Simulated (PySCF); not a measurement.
I2Sn, triplet, geometry from GFN2-xTB (such geometries of metal compounds can be far from the true shape) (the spin is typed, not shown lowest) (core potentials on I, Sn).

The PySCF input:
```python
from pyscf import gto, scf, dft, solvent

mol = gto.Mole()
mol.atom = '''
    Sn    0.040516    0.027288    1.537001
    I     0.872173   -1.509753   -0.721919
    I    -0.910395    1.484010   -0.728082
'''
mol.basis = 'def2-svp'
mol.ecp = {'I': 'def2-svp', 'Sn': 'def2-svp'}
mol.charge = 0
mol.spin = 2
mol.verbose = 4
mol.build()

mf = dft.UKS(mol)
mf.xc = 'm062x'
mf = mf.PCM()
mf.with_solvent.method = 'IEF-PCM'
mf.with_solvent.eps = 46.826
mf.kernel()
```

**Question.** What does this run give for the total energy, Mulliken (on the basis functions themselves) charges in atom order, nuclear repulsion energy, HOMO energy, dipole moment, <S^2>?

**Answer.** 
```
Property                                                                                  Result
------------------------------------------------------------------  ----------------------------
total energy                                                                      -809.494715 Ha
Mulliken (on the basis functions themselves) charges in atom order  Sn1 0.50, I2 -0.25, I3 -0.25
nuclear repulsion energy                                                             298.7354 Eh
HOMO energy                                                                             -6.20 eV
dipole moment                                                                             4.64 D
<S^2>                                                                                      2.015
```

These values belong to the state on which the SCF converged, which isn't shown to be the lowest.
